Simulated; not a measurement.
Cost and result for the atomization energy of `O[SiH](O)C[SiH](O)Cl` (14 atoms, 13 bonds).

```xyz
14

O     0.829   -1.291   -1.095
Si    1.309   -0.202    0.060
O     1.705    1.258   -0.571
C    -0.188    0.038    1.109
Si   -1.729    0.520    0.171
O    -1.864   -0.334   -1.211
Cl   -3.365    0.123    1.358
H     1.489   -1.727   -1.635
H     2.496   -0.768    0.756
H     2.589    1.403   -0.907
H     0.010    0.793    1.875
H    -0.400   -0.906    1.624
H    -1.784    1.970   -0.103
H    -1.096   -0.876   -1.431
```

Total charge 0; spin multiplicity 1. All single points use the PBE0-D4/def2-TZVP geometry. It is one conformer, not always the lowest. Program: an electronic-structure code. All runs use 2 threads of an AMD EPYC 7R13 on a shared host and a share of an NVIDIA H100 80 GB. Times are those of one run each, without the atoms' runs, and a repeat can differ threefold. Electronic energies, without spin–orbit coupling; frozen cores. CCSD(T)/CBS adds CCSD(T) − MP2 in def2-TZVPP to the MP2 limit, and its time is that of the two runs behind it. T1 = 0.011. B3LYP takes the VWN-RPA correlation (the form of Gaussian; ORCA's B3LYP/G).

CCSD(T)/CBS is a level of theory with its own doubt, some kJ/mol a heavy atom from the limit and from the frozen cores, so smaller differences don't rank the functionals.

```tsv
level	functions	wall time	atomization (kcal/mol)	difference from CCSD(T)/CBS	per bond
PBE0-D4/def2-TZVPP	348	7.5 s	1274.6	-17.8	-1.4
ωB97M-V/def2-TZVPP (with forces)	348	10 s	1291.2	-1.2	-0.1
r2SCAN-D4/def2-TZVPP (with forces)	348	11 s	1288.7	-3.7	-0.3
B3LYP-D4/def2-TZVPP (with forces)	348	11 s	1276.9	-15.5	-1.2
B2PLYP/def2-TZVPP	348	12 s	1267.4	-25.0	-1.9
ωB97X-V/def2-TZVPP	348	12 s	1289.5	-2.9	-0.2
PBE-D4/def2-TZVPP (with forces)	348	13 s	1296.7	4.3	0.3
CCSD(T)/def2-TZVPP	348	16 s	1252.7	-39.7	-3.1
MP2/def2-QZVPP	648	17 s	1308.1	15.7	1.2
CCSD(T)/CBS(def2)	–	32 s	1292.4	0.0	0.0
```

In def2-TZVPP, CCSD(T) changes the Hartree–Fock value by +321.0 kcal/mol (the triples alone add +19.3 kcal/mol) and MP2 changes it by +352.7 kcal/mol; breaking electron pairs costs correlation energy, which Hartree–Fock lacks. The D4 term adds +15.2 kcal/mol with B3LYP and +8.1 kcal/mol with PBE0; it sums over pairs of atoms, weighted by their polarisabilities, and B3LYP, whose exchange is more repulsive, gets the larger term. From PBE to PBE0 (25 % exact exchange), in def2-TZVPP and without D4, the atomization energy moves by −20.7 kcal/mol: exact exchange takes away binding that semilocal exchange gives to molecules.
